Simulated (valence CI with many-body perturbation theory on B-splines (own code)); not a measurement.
## Th68+: magnetic and hyperfine properties of the levels

Computed by configuration interaction combined with many-body perturbation theory (CI+MBPT): four valence electrons over a frozen Dirac-Fock core [Ar], a basis of 9 s, 9 p, 10 d, 8 f, 5 g, 3 h, 1 i functions for each j, with the one-electron correlation potential Σ1 (screened to all orders), the two-electron term Σ2, the three-electron term Σ3, Breit, model QED; selected single and double excitations, second order for the rest (own B-spline code, finite nucleus).

No measured spectrum was set against this ion. As an estimate, large intervals hold to a few tenths of a per cent, small ones and those within an open d or f shell to about a per cent. The list stops below the first excitations out of the core. Only levels of the ground parity were solved; by the run's estimate the other parity begins above the list, which can be wrong where configurations are misplaced.

A/g_I is the dipole constant over the nuclear g factor μ/I (μ in nuclear magnetons, uniformly magnetised nucleus), B/Q the quadrupole constant per barn. Both hold the static response of the core; the bare values leave it out. Large factors of s and p1/2 electrons are usually good to 5 to 10 %; those of open d and f shells near neutrality can be off by tens of per cent, and small factors of p3/2, d and f electrons come from cancelling terms and can be off by a factor of two or in sign, in half-filled shells by more. B is blank for J = 1/2, where it vanishes, and for nearly pure S terms. Energies count from the lowest level. Levels with J = 0 are left out.

Levels are named by their leading jj configuration (3d3/2^4 stands for four electrons in 3d with j = 3/2), which in mixed levels can hold well under half, so a name can repeat and another be missing.

```json
{"Level": "(3d3/2^3 3d5/2) J=1", "E (cm⁻¹)": "1387700", "g": "1.484", "A/g_I (MHz)": "-20800", "A/g_I bare": "-17700", "B/Q (MHz/b)": "35100", "B/Q bare": "35200"}
{"Level": "(3d3/2^3 3d5/2) J=4", "E (cm⁻¹)": "1500000", "g": "1.041", "A/g_I (MHz)": "130000", "A/g_I bare": "131000", "B/Q (MHz/b)": "10500", "B/Q bare": "9860"}
{"Level": "(3d3/2^3 3d5/2) J=2", "E (cm⁻¹)": "1552300", "g": "1.159", "A/g_I (MHz)": "89900", "A/g_I bare": "91200", "B/Q (MHz/b)": "142000", "B/Q bare": "143000"}
{"Level": "(3d3/2^3 3d5/2) J=3", "E (cm⁻¹)": "1582700", "g": "1.080", "A/g_I (MHz)": "118000", "A/g_I bare": "119000", "B/Q (MHz/b)": "115000", "B/Q bare": "116000"}
```

(1) Take the isotope of mass number 229, with I = 5/2, μ = 0.46 μN and Q = 3.11 b. What is the hyperfine structure of (3d3/2^3 3d5/2) J=3?

Results:

(1) From the table A = 21700 MHz, B = 359000 MHz. Shifts from the centre of gravity in MHz: F = 1/2: -1600, F = 3/2: -66000, F = 5/2: -137000, F = 7/2: -162000, F = 9/2: -64300, F = 11/2: 252000.

Time and hardware: the run behind this took 59 s (wall time) on one thread of Arm Neoverse V1. The host was shared, so the time is rough.
